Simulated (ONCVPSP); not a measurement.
promethium (Pm): ONCV pseudisation with PBE, fully relativistic reference atom.

Input for ONCVPSP 4.0.1:

```
# ATOM AND REFERENCE CONFIGURATION
# atsym  z   nc   nv     iexc    psfile
  Pm 61.00    9    4        4      upf
#
#   n    l    f
    1    0    2.00
    2    0    2.00
    2    1    6.00
    3    0    2.00
    3    1    6.00
    3    2   10.00
    4    0    2.00
    4    1    6.00
    4    2   10.00
    4    3    5.00
    5    0    2.00
    5    1    6.00
    6    0    1.00
#
# PSEUDOPOTENTIAL AND OPTIMIZATION
# lmax
    3
#
#   l,   rc,      ep,       ncon, nbas, qcut
    0    2.10    0.00    3    7    4.30
    1    2.30    0.00    4    7    5.70
    2    2.15    0.03    4    9    3.90
    3    1.55    0.00    4    9   12.60
#
# LOCAL POTENTIAL
# lloc, lpopt,  rc(5),   dvloc0
    4    5    1.10    0.00
#
# VANDERBILT-KLEINMAN-BYLANDER PROJECTORs
# l, nproj, debl
    0    2    2.60
    1    2    3.30
    2    2    2.90
    3    2    2.50
#
# MODEL CORE CHARGE
# icmod, fcfact, rcfact
    1    0.75    0.00
#
# LOG DERIVATIVE ANALYSIS
# epsh1, epsh2, depsh
   -3.00    5.00    0.02
#
# OUTPUT GRID
# rlmax, drl
    6.00    0.01
#
# TEST CONFIGURATIONS
# ncnf
    4
# nvcnf
#   n    l    f
    4
    4    3    5.00
    5    0    2.00
    5    1    6.00
    6    0    2.00
#
    4
    4    3    5.00
    5    0    2.00
    5    1    6.00
    6    0    0.00
#
    4
    4    3    4.00
    5    0    2.00
    5    1    6.00
    6    0    0.00
#
    4
    4    3    6.00
    5    0    2.00
    5    1    6.00
    6    0    0.00
#
```

Command:

```bash
oncvpspr.x < Pm.dat > Pm.out
```

The program printed (shortened: citation, most of the input echo, consistency checks and plot data are left out):

```
ONCVPSP  (Optimized Norm-Conservinng Vanderbilt PSeudopotential)
relativistic version 4.0.1

#   n    l    f        energy (Ha)
    1    0    2.00    -1.6532506D+03
    2    0    2.00    -2.6885526D+02
    2    1    6.00    -2.3400454D+02    -2.5459345D+02
    3    0    2.00    -5.8799079D+01
    3    1    6.00    -4.8548940D+01    -5.2689159D+01
    3    2   10.00    -3.7041988D+01    -3.7939156D+01
    4    0    2.00    -1.1867064D+01
    4    1    6.00    -8.6398033D+00    -9.5431211D+00
    4    2   10.00    -4.6596493D+00    -4.8201704D+00
    4    3    5.00    -2.9177948D-01    -3.0909790D-01
    5    0    2.00    -1.7592800D+00
    5    1    6.00    -1.0191637D+00    -1.1395182D+00
    6    0    1.00    -3.0531894D-01

Reference configufation results
  iterations    35
  all-electron total energy (Ha)   -1.00269101D+04

Begin loop to  construct optimized pseudo wave functions
and semi-local pseudopoentials for all angular momenta

Calculating optimized projector #   1

 for l=   0

    Fraction of norm inside rc  0.906644
    Optimizing pswf for qcut=   4.30 a_B^-1,  ecut=   9.26 Ha
    Residual kinetic energy error=  2.01D-04 Ha

    Energy error per electron        Cutoff
         Ha          eV             Ha
         0.01000     0.27211        4.94
         0.00100     0.02721        7.65
         0.00010     0.00272       16.29
         0.00001     0.00027       47.00

Calculating optimized projector #   2

 for l=   0

    Fraction of norm inside rc  0.056549
    Optimizing pswf for qcut=   4.30 a_B^-1,  ecut=   9.26 Ha
    Residual kinetic energy error=  1.55D-04 Ha

    Energy error per electron        Cutoff
         Ha          eV             Ha
         0.01000     0.27211        2.56
         0.00100     0.02721        7.25
         0.00010     0.00272        9.94
         0.00001     0.00027       32.44

   Wellstate for l =  1  n =  8 kap= -2
     eigenvalue =   2.2808
     asymptotic potential =   2.7808
     half-point radius =  4.5009

Calculating optimized projector #   1

 for l=   1

    Fraction of norm inside rc  0.845708
    Optimizing pswf for qcut=   5.70 a_B^-1,  ecut=  16.27 Ha
    Residual kinetic energy error=  1.65D-06 Ha

    Energy error per electron        Cutoff
         Ha          eV             Ha
         0.01000     0.27211        4.18
         0.00100     0.02721        9.63
         0.00010     0.00272       12.74
         0.00001     0.00027       14.69

Calculating optimized projector #   2

 for l=   1

    Fraction of norm inside rc  0.121156
    Optimizing pswf for qcut=   5.70 a_B^-1,  ecut=  16.27 Ha
    Residual kinetic energy error=  6.25D-05 Ha

    Energy error per electron        Cutoff
         Ha          eV             Ha
         0.01000     0.27211        5.86
         0.00100     0.02721       12.56
         0.00010     0.00272       15.88
         0.00001     0.00027       32.78

   Wellstate for l =  1  n =  8 kap=  1
     eigenvalue =   2.1605

Calculating optimized projector #   1

 for l=   1

    Fraction of norm inside rc  0.882788
    Optimizing pswf for qcut=   5.70 a_B^-1,  ecut=  16.27 Ha
    Residual kinetic energy error=  1.24D-06 Ha

    Energy error per electron        Cutoff
         Ha          eV             Ha
         0.01000     0.27211        4.68
         0.00100     0.02721        6.79
         0.00010     0.00272       12.09
         0.00001     0.00027       14.33

Calculating optimized projector #   2

 for l=   1

    Fraction of norm inside rc  0.129937
    Optimizing pswf for qcut=   5.70 a_B^-1,  ecut=  16.27 Ha
    Residual kinetic energy error=  6.13D-05 Ha

    Energy error per electron        Cutoff
         Ha          eV             Ha
         0.01000     0.27211        5.70
         0.00100     0.02721       11.86
         0.00010     0.00272       15.75
         0.00001     0.00027       33.08

WARNING wellstate: moderately localized bound state found for n= 5 l=  2
WARNING scattering state with energy  0.05000000
WARNING will be used for the first projector

   Wellstate for l =  2  n =  6 kap= -3
     eigenvalue =   0.0500
     asymptotic potential =   0.5500
     half-point radius =  8.7864

   Wellstate for l =  2  n =  7 kap= -3
     eigenvalue =   2.9500
     asymptotic potential =   3.4500
     half-point radius =  3.4003

Calculating optimized projector #   1

 for l=   2

    Fraction of norm inside rc  0.122495
    Optimizing pswf for qcut=   3.89 a_B^-1,  ecut=   7.57 Ha
    Residual kinetic energy error=  1.84D-04 Ha

    Energy error per electron        Cutoff
         Ha          eV             Ha
         0.01000     0.27211        4.38
         0.00100     0.02721        6.34
         0.00010     0.00272        8.03
         0.00001     0.00027       18.77

Calculating optimized projector #   2

 for l=   2

    Fraction of norm inside rc  0.143264
    Optimizing pswf for qcut=   3.89 a_B^-1,  ecut=   7.57 Ha
    Residual kinetic energy error=  1.15D-02 Ha

    Energy error per electron        Cutoff
         Ha          eV             Ha
         0.01000     0.27211        7.55
         0.00100     0.02721        9.16
         0.00010     0.00272       13.54
         0.00001     0.00027       40.15

   Wellstate for l =  2  n =  5 kap=  2
     eigenvalue =   0.0300

   Wellstate for l =  2  n =  7 kap=  2
     eigenvalue =   2.6345

Calculating optimized projector #   1

 for l=   2

    Fraction of norm inside rc  0.356716
    Optimizing pswf for qcut=   3.89 a_B^-1,  ecut=   7.57 Ha
    Residual kinetic energy error=  4.43D-04 Ha

    Energy error per electron        Cutoff
         Ha          eV             Ha
         0.01000     0.27211        5.03
         0.00100     0.02721        6.94
         0.00010     0.00272       10.49
         0.00001     0.00027       38.66

Calculating optimized projector #   2

 for l=   2

    Fraction of norm inside rc  0.147003
    Optimizing pswf for qcut=   3.89 a_B^-1,  ecut=   7.57 Ha
    Residual kinetic energy error=  1.45D-02 Ha

    Energy error per electron        Cutoff
         Ha          eV             Ha
         0.01000     0.27211        7.70
         0.00100     0.02721        9.16
         0.00010     0.00272       15.63
         0.00001     0.00027       36.98

   Wellstate for l =  3  n =  6 kap= -4
     eigenvalue =   2.2082
     asymptotic potential =   2.7082
     half-point radius =  3.3148

Calculating optimized projector #   1

 for l=   3

    Fraction of norm inside rc  0.831815
    Optimizing pswf for qcut=  12.60 a_B^-1,  ecut=  79.44 Ha
    Residual kinetic energy error=  4.70D-06 Ha

    Energy error per electron        Cutoff
         Ha          eV             Ha
         0.01000     0.27211       52.24
         0.00100     0.02721       60.58
         0.00010     0.00272       67.18
         0.00001     0.00027       73.90

Calculating optimized projector #   2

 for l=   3

    Fraction of norm inside rc  0.107220
    Optimizing pswf for qcut=  12.60 a_B^-1,  ecut=  79.44 Ha
    Residual kinetic energy error=  1.06D-06 Ha

    Energy error per electron        Cutoff
         Ha          eV             Ha
         0.01000     0.27211       52.04
         0.00100     0.02721       61.61
         0.00010     0.00272       68.73
         0.00001     0.00027       74.16

   Wellstate for l =  3  n =  6 kap=  3
     eigenvalue =   2.1909

Calculating optimized projector #   1

 for l=   3

    Fraction of norm inside rc  0.840082
    Optimizing pswf for qcut=  12.60 a_B^-1,  ecut=  79.44 Ha
    Residual kinetic energy error=  3.58D-06 Ha

    Energy error per electron        Cutoff
         Ha          eV             Ha
         0.01000     0.27211       52.34
         0.00100     0.02721       60.63
         0.00010     0.00272       67.13
         0.00001     0.00027       73.26

Calculating optimized projector #   2

 for l=   3

    Fraction of norm inside rc  0.108053
    Optimizing pswf for qcut=  12.60 a_B^-1,  ecut=  79.44 Ha
    Residual kinetic energy error=  1.09D-06 Ha

    Energy error per electron        Cutoff
         Ha          eV             Ha
         0.01000     0.27211       52.12
         0.00100     0.02721       61.68
         0.00010     0.00272       68.79
         0.00001     0.00027       74.21

Construct Vanderbilt / Kleinmman-Bylander projectors

B matrix Hermiticity error, ll=  0  kap= -1
   1   2    1.1695D-04

  Orthonormal projector coefficients  1.2733E+01  1.2280E+00

B matrix Hermiticity error, ll=  1  kap= -2
   1   2    2.4322D-04

  Orthonormal projector coefficients  1.0130E+01  1.0392E+00

B matrix Hermiticity error, ll=  1  kap=  1
   1   2    2.6753D-04

  Orthonormal projector coefficients  1.0076E+01  1.0543E+00

B matrix Hermiticity error, ll=  2  kap= -3
   1   2    1.1789D-04

  Orthonormal projector coefficients  6.8187E+00  6.8041E-01

B matrix Hermiticity error, ll=  2  kap=  2
   1   2   -1.9709D-04

  Orthonormal projector coefficients  6.8326E+00  6.6270E-01

B matrix Hermiticity error, ll=  3  kap= -4
   1   2   -3.5696D-04

  Orthonormal projector coefficients -1.0105E+01 -3.5317E+00

B matrix Hermiticity error, ll=  3  kap=  3
   1   2   -3.6258D-04

  Orthonormal projector coefficients -1.0160E+01 -3.5729E+00

 Orthonormal scalar projector coefficients, l =  1
  1.0104E+01  1.0476E+00  3.9443E-03  4.7382E-05

 Orthonormal spin-orbit projector coefficients, l =  1
 -3.8176E-01  3.7222E-01  3.7245E-02 -1.4952E-03

 Orthonormal scalar projector coefficients, l =  2
  6.8234E+00  6.7276E-01  1.3996E-03  5.5162E-05

 Orthonormal spin-orbit projector coefficients, l =  2
 -7.3208E-02  5.3100E-02  2.3366E-02 -1.7342E-03

 Orthonormal scalar projector coefficients, l =  3
 -1.0129E+01 -3.5494E+00 -3.6297E-07 -3.8465E-08

 Orthonormal spin-orbit projector coefficients, l =  3
  1.6451E-02  1.1085E-02 -7.2418E-05 -4.2229E-06

Model core correction analysis
  based on d2Exc/dn_idn_j

d2excae - all-electron derivatives

   -1.586244D-02   -1.066134D-02   -7.939707D-03   -8.100177D-04
   -1.063166D-02   -1.987538D-02   -1.670388D-02   -1.034627D-03
   -7.929151D-03   -1.679772D-02   -1.590337D-02   -6.998541D-04
   -9.021757D-04   -1.262816D-03   -1.073124D-03   -1.511593D-04

d2excps - pseudofunction derivatives with no core correction

   -4.427828D-02   -2.459776D-02   -1.528163D-02   -2.190854D-03
   -2.456457D-02   -2.632352D-02   -2.163943D-02   -1.565212D-03
   -1.526996D-02   -2.174609D-02   -2.167986D-02   -9.859802D-04
   -2.295936D-03   -1.824618D-03   -1.411075D-03   -2.490439D-04

rms 2nd derivative error    9.460595E-03

Polynomial model core charge

d2excps - pseudofunction derivatives with core correction

   -2.171755D-02   -1.554180D-02   -1.168025D-02   -1.154894D-03
   -1.550853D-02   -2.035479D-02   -1.924324D-02   -9.175154D-04
   -1.166830D-02   -1.934831D-02   -2.031596D-02   -7.582840D-04
   -1.258256D-03   -1.173392D-03   -1.176952D-03   -1.747031D-04

rms 2nd derivative error    2.987420E-03

Pseudoatom total energy  -68.134031

Diagnostic tests using Vanderbilt-Kleinman-Bylander pseudopotentials
  relativistic with J = L +/- 1/2 projectors

   l  kap   rcore       rmatch      e in        delta e    norm test   slope test

   0  -1   2.1020161   2.1658378  -1.7592800   0.0000467   1.0001787   1.0002038
   0  -1   2.1020161   2.1658378  -0.3053189   0.0000022   1.0000293   1.0000246

   1  -2   2.3131496   2.3833818  -1.0191637  -0.0000018   1.0000508   1.0000585
   1   1   2.3131496   2.3833818  -1.1395182  -0.0000003   1.0000613   1.0000613
   1  -2   2.3131496   2.3833818   2.2808363   0.0000347   1.0003013   1.0003013
   1   1   2.3131496   2.3833818   2.2505033   0.0000299   1.0002316   1.0002316

   2  -3   2.1529203   2.2182876   0.0500000   0.0000022   1.0000776   1.0000776
   2   2   2.1529203   2.2182876  -0.2655398   0.0000034   1.0000612   1.0000612
   2  -3   2.1529203   2.2182876   2.9500000   0.0000629   1.0002636   1.0002636
   2   2   2.1529203   2.2182876   2.9383279   0.0000663   1.0002547   1.0002547

   3  -4   1.5586083   1.6059311  -0.2917795  -0.0000037   1.0001796   1.0002033
   3   3   1.5586083   1.6059311  -0.3090979   0.0000086   1.0002064   1.0001480
   3  -4   1.5586083   1.6059311   2.2082205   0.0000841   1.0002414   1.0002414
   3   3   1.5586083   1.6059311   2.2049933   0.0000975   1.0002400   1.0002400

Diagnostic tests using Vanderbilt-Kleinman-Bylander pseudopotentials
  relativistic with scalar and spin-orbit non-local projectors

   l  kap   rcore       rmatch      e in        delta e    norm test   slope test

   0  -1   2.1020161   2.1658378  -1.7592800   0.0000467   1.0001787   1.0002038
   0  -1   2.1020161   2.1658378  -0.3053189   0.0000022   1.0000293   1.0000246

   1  -2   2.3131496   2.3833818  -1.0191637  -0.0002543   1.0001220   0.9998577
   1   1   2.3131496   2.3833818  -1.1395182  -0.0002400   1.0001125   0.9999033
   1  -2   2.3131496   2.3833818   2.2808363  -0.0000462   1.0003292   1.0003292
   1   1   2.3131496   2.3833818   2.2505033  -0.0001156   1.0002891   1.0002891

   2  -3   2.1529203   2.2182876   0.0500000  -0.0001009   1.0000862   1.0000862
   2   2   2.1529203   2.2182876  -0.2655398  -0.0000933   1.0000723   1.0000723
   2  -3   2.1529203   2.2182876   2.9500000   0.0000558   1.0002558   1.0002558
   2   2   2.1529203   2.2182876   2.9383279   0.0000604   1.0002493   1.0002493

   3  -4   1.5586083   1.6059311  -0.2917795  -0.0000030   1.0001798   1.0002045
   3   3   1.5586083   1.6059311  -0.3090979   0.0000079   1.0002061   1.0001468
   3  -4   1.5586083   1.6059311   2.2082205   0.0000845   1.0002413   1.0002413
   3   3   1.5586083   1.6059311   2.2049933   0.0000971   1.0002402   1.0002402

Ghost test for J = L + 1/2

 Testing for bound ghosts
   n   l    E NL Schr. Eq   E Basis Diag.   E Cutoff

       0                       -3.906166     42.97  WARNING - GHOST(-)
   1   0       -1.759233       -1.759273     42.97
   2   0       -0.305317       -0.269808     42.97

   2   1       -1.019165       -1.019154     41.80

   3   2       -0.263736       -0.255097     95.36

   4   3       -0.291783       -0.289862    203.28

 Testing for highly-localized positive-energy ghosts
       l    <radius>/rc     E Basis Diag.   E Cutoff

       1        0.232920        2.981327     41.80  WARNING - GHOST(+)

Ghost test for J = L - 1/2

 Testing for bound ghosts
   n   l    E NL Schr. Eq   E Basis Diag.   E Cutoff

       0                       -3.906166     42.97  WARNING - GHOST(-)
   1   0       -1.759233       -1.759273     42.97
   2   0       -0.305317       -0.269808     42.97

   2   1       -1.139519       -1.139511     41.80

   3   2       -0.271741       -0.264007     95.36

   4   3       -0.309089       -0.307415    203.28

 Testing for highly-localized positive-energy ghosts
       l    <radius>/rc     E Basis Diag.   E Cutoff

       1        0.781277        3.450450     41.80  WARNING - GHOST(+)

Test configuration 0

   n   l kap    f        eae           eps        diff
   1   0  -1  2.0000-1653.25058463
   2   0  -1  2.0000 -268.85525524
   2   1  -2  4.0000 -234.00453836
   2   1   1  2.0000 -254.59345240
   3   0  -1  2.0000  -58.79907882
   3   1  -2  4.0000  -48.54893975
   3   1   1  2.0000  -52.68915864
   3   2  -3  6.0000  -37.04198768
   3   2   2  4.0000  -37.93915614
   4   0  -1  2.0000  -11.86706361
   4   1  -2  4.0000   -8.63980328
   4   1   1  2.0000   -9.54312110
   4   2  -3  6.0000   -4.65964931
   4   2   2  4.0000   -4.82017038
   4   3  -4  2.8571   -0.29177948   -0.29178313   -3.65E-06
   4   3   3  2.1429   -0.30909790   -0.30908933    8.56E-06
   5   0  -1  2.0000   -1.75927999   -1.75923327    4.67E-05
   5   1  -2  4.0000   -1.01916368   -1.01916547   -1.79E-06
   5   1   1  2.0000   -1.13951820   -1.13951855   -3.49E-07
   6   0  -1  1.0000   -0.30531894   -0.30531677    2.17E-06

    Total energies and differences
      AE_ref= -1.00269101E+04  AE_tst= -1.00269101E+04  dif=  0.00E+00
      PS_ref= -6.81340309E+01  PS_tst= -6.81340309E+01  dif= -2.84E-13
      PSP excitation error=  2.84E-13

Test configuration 1

   n   l kap    f        eae           eps        diff
   1   0  -1  2.0000-1653.02906195
   2   0  -1  2.0000 -268.63488875
   2   1  -2  4.0000 -233.78405243
   2   1   1  2.0000 -254.37287784
   3   0  -1  2.0000  -58.58012620
   3   1  -2  4.0000  -48.32997395
   3   1   1  2.0000  -52.47013691
   3   2  -3  6.0000  -36.82288745
   3   2   2  4.0000  -37.72003216
   4   0  -1  2.0000  -11.64762080
   4   1  -2  4.0000   -8.42011869
   4   1   1  2.0000   -9.32358290
   4   2  -3  6.0000   -4.43967500
   4   2   2  4.0000   -4.60024607
   4   3  -4  2.8571   -0.07152998   -0.07099499    5.35E-04
   4   3   3  2.1429   -0.08876786   -0.08819972    5.68E-04
   5   0  -1  2.0000   -1.53649983   -1.53681146   -3.12E-04
   5   1  -2  4.0000   -0.79703216   -0.79727520   -2.43E-04
   5   1   1  2.0000   -0.91705773   -0.91731724   -2.60E-04
   6   0  -1  2.0000   -0.13017685   -0.13021158   -3.47E-05

    Total energies and differences
      AE_ref= -1.00269101E+04  AE_tst= -1.00271265E+04  dif= -2.16E-01
      PS_ref= -6.81340309E+01  PS_tst= -6.83499363E+01  dif= -2.16E-01
      PSP excitation error= -4.43E-04

Test configuration 2

   n   l kap    f        eae           eps        diff
   1   0  -1  2.0000-1653.51209222
   2   0  -1  2.0000 -269.11488344
   2   1  -2  4.0000 -234.26432284
   2   1   1  2.0000 -254.85336861
   3   0  -1  2.0000  -59.05666280
   3   1  -2  4.0000  -48.80653854
   3   1   1  2.0000  -52.94684087
   3   2  -3  6.0000  -37.29977985
   3   2   2  4.0000  -38.19698278
   4   0  -1  2.0000  -12.12520414
   4   1  -2  4.0000   -8.89824244
   4   1   1  2.0000   -9.80137822
   4   2  -3  6.0000   -4.91842480
   4   2   2  4.0000   -5.07888616
   4   3  -4  2.8571   -0.55016848   -0.55123191   -1.06E-03
   4   3   3  2.1429   -0.56760249   -0.56868590   -1.08E-03
   5   0  -1  2.0000   -2.02035297   -2.02004301    3.10E-04
   5   1  -2  4.0000   -1.27769658   -1.27738773    3.09E-04
   5   1   1  2.0000   -1.39906343   -1.39876079    3.03E-04
   6   0  -1  0.0000   -0.49917111   -0.49917111    0.00E+00

    Total energies and differences
      AE_ref= -1.00269101E+04  AE_tst= -1.00265081E+04  dif=  4.02E-01
      PS_ref= -6.81340309E+01  PS_tst= -6.77320505E+01  dif=  4.02E-01
      PSP excitation error=  6.13E-05

Test configuration 3

   n   l kap    f        eae           eps        diff
   1   0  -1  2.0000-1654.14823717
   2   0  -1  2.0000 -269.77414986
   2   1  -2  4.0000 -234.92081498
   2   1   1  2.0000 -255.50794697
   3   0  -1  2.0000  -59.74653532
   3   1  -2  4.0000  -49.49603314
   3   1   1  2.0000  -53.63526995
   3   2  -3  6.0000  -37.98651872
   3   2   2  4.0000  -38.88323128
   4   0  -1  2.0000  -12.79623197
   4   1  -2  4.0000   -9.56161326
   4   1   1  2.0000  -10.46935288
   4   2  -3  6.0000   -5.57148966
   4   2   2  4.0000   -5.73365682
   4   3  -4  2.2857   -1.15376449   -1.14256326    1.12E-02
   4   3   3  1.7143   -1.17323778   -1.16174809    1.15E-02
   5   0  -1  2.0000   -2.54266282   -2.55490069   -1.22E-02
   5   1  -2  4.0000   -1.76095518   -1.76173088   -7.76E-04
   5   1   1  2.0000   -1.89502011   -1.89728757   -2.27E-03
   6   0  -1  0.0000   -0.79487448   -0.79487448    0.00E+00

    Total energies and differences
      AE_ref= -1.00269101E+04  AE_tst= -1.00256579E+04  dif=  1.25E+00
      PS_ref= -6.81340309E+01  PS_tst= -6.68859431E+01  dif=  1.25E+00
      PSP excitation error=  4.13E-03

Test configuration 4

psatom_r: WARNING lschvkbb convergence error n,l,kap,iter=   4   3  -4

?
ea(ii),et,emin,emax -1.046532E-01 -1.151185E-01 -1.151185E-01 -1.151185E-01

psatom_r: WARNING lschvkbb convergence error n,l,kap,iter=   4   3  -4

@
ea(ii),et,emin,emax -1.046532E-01 -1.151185E-01 -1.151185E-01 -1.151185E-01

psatom_r: WARNING lschvkbb convergence error n,l,kap,iter=   4   3  -4

A
ea(ii),et,emin,emax -1.046532E-01 -9.418789E-02 -9.418789E-02 -9.418789E-02

psatom_r: WARNING lschvkbb convergence error n,l,kap,iter=   1   0  -1

A
ea(ii),et,emin,emax -1.610313E+00 -1.771344E+00 -1.771344E+00 -1.771344E+00

psatom_r: WARNING lschvkbb convergence error n,l,kap,iter=   2   1  -2

A
ea(ii),et,emin,emax -8.958924E-01 -8.063032E-01 -8.063032E-01 -8.063032E-01
run_config_r: WARNING for fully non-local PS atom,
 WARNING no output for configuration 5
```

Note: ghosts flagged at negative energy: s at -106.3 eV; GHOST(+) flagged for p3/2 at 81.1 eV, p1/2 at 93.9 eV. A true bound ghost makes a file unfit for plane-wave use.

The run took about 7.2 s on one core of a shared server CPU.
